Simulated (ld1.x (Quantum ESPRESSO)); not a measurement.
# Building the ultrasoft potential for S (Z = 16) (LDA (PZ), scalar-relativistic).

sulfur (S), ultrasoft, made with ld1.x (Quantum ESPRESSO) 7.5 (LDA (PZ), scalar-relativistic). Core [Ne], reference 3s2 3p4. Waves: 3s (bound): rcut 1.00, rcutus 1.35 bohr; 3s channel at 0.2 Ry: rcut 1.00, rcutus 1.35 bohr; 3p (bound): rcut 1.40, rcutus 1.55 bohr; 3p channel at 0.15 Ry: rcut 1.40, rcutus 1.55 bohr. Local part: all-electron potential smoothed inside 1.30 bohr (lloc = -2). Core correction: none. Augmentation charge: PSQ, radius 0.75 bohr.

All-electron outer shells of the reference configuration (LDA (PZ), scalar-relativistic, ld1.x):

| shell | level (eV) | outermost node (bohr) | outermost maximum (bohr) |
| --- | --- | --- | --- |
| 2s | -210.79 | 0.13 | 0.39 |
| 2p | -156.52 | – | 0.33 |
| 3s | -17.28 | 0.60 | 1.40 |
| 3p | -7.11 | 0.58 | 1.59 |

Does this generation succeed?

No. ld1.x (Quantum ESPRESSO) 7.5 stopped with "chargeps: negative rho": the spherical valence density built from the smooth waves and the augmentation charge turned negative at some radius.

Cost: the run behind this lasted 0.08 s of wall time on one thread (processor not recorded).
